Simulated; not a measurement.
Values are calculated unless marked as measured or tabulated.
Correlation energies from several functionals, in hartree. Species: Rf3+ [Rn] 5f14 7s1; As [Ar] 3d10 4s2 4p3; Bi3+ [Hg]. Level of theory: non-relativistic Kohn-Sham, exchange-only PBE, spin-polarised, spherical densities, point nucleus (a radial shooting solver on a logarithmic mesh with Libxc functionals). Every spin shell is full or empty, so the densities are truly spherical. Functionals are evaluated on that one density, not self-consistently.

functional     Rf3+       As     Bi3+
PW92        -11.071  -2.9249  -8.5218
VWN5        -11.115  -2.9389  -8.5563
PZ          -11.086  -2.9193  -8.5298
Wigner      -5.4868  -1.6697  -4.3532
PBEsol      -7.4135  -1.7823  -5.6048
LYP         -5.6721  -1.5555  -4.4171
PW91        -7.1298  -1.6893  -5.3780
AM05        -10.495  -2.6998  -8.0376
SCAN        -6.7311  -1.5678  -5.0376
Tao-Mo      -6.5473  -1.4836  -4.9024

Cost: 3 timed runs behind this needed 0.26 to 0.51 s of wall time each, on one thread (processor not recorded).
